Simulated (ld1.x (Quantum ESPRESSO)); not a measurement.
## Pseudopotential generation for nickel (Ni): PAW, PBE, scalar-relativistic.

Ni (Z = 28), PAW, made with ld1.x (Quantum ESPRESSO) 7.5 (PBE, scalar-relativistic). Core [Ne], reference 3s2 3p6 3d8 4s2 4p0. Waves: 3s (bound): rcut 1.35, rcutus 1.55 bohr; 4s (bound): rcut 1.35, rcutus 1.55 bohr; 3p (bound): rcut 1.35, rcutus 1.50 bohr; 4p (bound, empty): rcut 1.35, rcutus 1.50 bohr; 3d (bound): rcut 1.60, rcutus 1.85 bohr; 3d channel at 1.6 Ry: rcut 1.60, rcutus 1.85 bohr. Local part: all-electron potential smoothed inside 1.48 bohr (lloc = -1). Core correction: a·sin(br)/r model core, default radius (ld1.x builds one for every PAW set, though the input has nlcc=.false.). Augmentation charge: BESSEL, radius 1.00 bohr.

All-electron outer shells of the reference configuration (PBE, scalar-relativistic, ld1.x):

```
shell  level (eV)  outermost node (bohr)  outermost maximum (bohr)
   2s     -981.83                   0.07                      0.21
   2p     -844.68                      –                      0.16
   3s     -111.06                   0.30                      0.64
   3p      -71.39                   0.27                      0.65
   3d       -8.87                      –                      0.63
   4s       -5.64                   0.92                      2.24
   4p       -1.22                   1.00                      3.17
```

Task: Is the overlap operator S = 1 + Σ q|β⟩⟨β| positive definite (Bessel basis up to 400 Ry)?

Result: No: its lowest eigenvalue is -18.278, in the s channel, so the generalised eigenproblem breaks down once the basis is large enough.

Its largest configuration-test error is +38 meV (3s2 3p6 3d8 4s1 4p0). Test run stopped at test 4 of 7 (negative rho), 1 before it not solved. Not counted: 3s2 3p6 3d8 4s0 4p0 (solver errors, printed error -3748 eV).

The ghost test of this file was not conclusive. Its overlap operator is not positive definite in a basis up to 400 Ry (lowest eigenvalue s -18.28), so the file is unfit for use: the generalised eigenproblem breaks down once the basis is large enough, and its test numbers describe a broken file.

The calculation behind this took 2.4 s (wall time) on one thread (processor not recorded).
